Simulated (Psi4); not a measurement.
F2Zn, singlet, at a GFN2-xTB geometry that is strongly bent (the true gas-phase molecule is linear and has no dipole moment).

The Psi4 input:
```
memory 2 GB

molecule {
0 1
  Zn    0.11178456    0.21961568    0.22606771
  F    -0.39394830    0.70092960   -1.31061117
  F     0.02133311   -1.43298187    0.55705213
}

set basis def2-tzvp

energy('cam-b3lyp')
print_variables()
```

Problem. What dipole moment does CAM-B3LYP/def2-TZVP in Psi4 1.11 give at this bent geometry?

Solution. 4.57 D

Problem. What total energy does CAM-B3LYP/def2-TZVP give?

Solution. -1979.258905 Ha
